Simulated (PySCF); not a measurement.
GaH₅O₂S, neutral, multiplicity 1. Atoms are numbered in the order given.

```xyz
9

Ga     0.7041     0.1965    -0.2252
H      1.8526    -0.7985    -0.5576
O      0.6056     1.2656     1.2305
H      1.2988     1.1189     1.8858
O     -0.4118     0.8168    -1.5157
H     -0.7269     1.7081    -1.3145
S     -1.3928    -1.4723     0.5195
H     -1.6623    -0.5164     1.4398
H     -1.8543    -0.7059    -0.5028
```

Geometry: B3LYP-D3(BJ)/def2-SVP. The structure was generated by enumeration; whether it is a known compound was not checked. The values are those of a single conformer.

Computed with PBE/def2-TZVP run with PySCF.

The molecule is in vacuum.

```
Item                                                                                                           Result
---------------------------------------------------------------------------------------------  ----------------------
total energy                                                                                      -2476.01648 hartree
highest occupied level                                                                                       -6.47 eV
lowest empty level                                                                                           -0.99 eV
orbital gap                                                                                                   5.48 eV
dipole moment                                                                                                  1.76 D
quadrupole, principal values (traceless, Buckingham form, about the centre of nuclear charge)  -4.30, -0.72, 5.02 D·Å
mean static polarisability                                                                       59.6 bohr³ (8.83 Å³)
polarisability, principal values                                                               55.1, 56.0, 67.7 bohr³
```
